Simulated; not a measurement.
Frontier orbitals of `C=CCB(Cl)Cl`.

Z-matrix (Å, degrees):
```
C
C 1 1.502
B 1 1.564 2 107.4
H 1 1.095 2 109.7 3 -119.1
H 1 1.091 2 110.3 3 121.0
C 2 1.326 1 124.6 3 -106.5
H 2 1.087 1 115.9 3 71.3
Cl 3 1.746 1 121.3 2 102.2
Cl 3 1.750 1 120.5 2 -75.2
H 6 1.085 2 121.6 1 -1.6
H 6 1.083 2 121.2 1 178.8
```

Total charge 0; spin multiplicity 1. All single points use the PBE0-D4/def2-TZVP geometry. It is one conformer, not always the lowest. Basis def2-TZVPP, the Gaussian-basis code of the program.

```tsv
functional	HOMO (eV)	LUMO (eV)	gap (eV)
PBE	-6.44	-2.35	4.09
revPBE	-6.37	-2.25	4.12
r2SCAN	-6.65	-2.07	4.58
PBE0	-7.58	-1.41	6.17
r2SCAN0	-7.72	-1.25	6.47
HSE06 (plane-wave form)	-7.18	-1.80	5.38
BHLYP	-8.56	-0.29	8.27
ωB97X-V	-9.91	0.82	10.73
ωB97M-V	-9.80	0.67	10.47
```

A quarter of exact exchange (PBE0) shifts PBE's HOMO by −1.14 eV and its LUMO by +0.94 eV; full exchange at long range (ωB97M-V) shifts them by −3.36 and +3.03 eV. The gap opens from 4.08 to 10.48 eV, since occupied levels lose self-interaction and empty ones feel all the electrons. A positive LUMO is unbound and depends on the basis.

Wall-clock times of runs on this molecule (11 atoms): PBE0-D4/def2-TZVPP single point, 3.7 s; B97M-V/def2-TZVPP single point, 11 s; wB97M-V/def2-TZVPP single point, 12 s; PBE0-D4/def2-TZVP vibrational analysis, 3.2 min. They ran on 4 threads of Arm Neoverse V2. The hosts were shared, so the times are rough. The program was a development build.
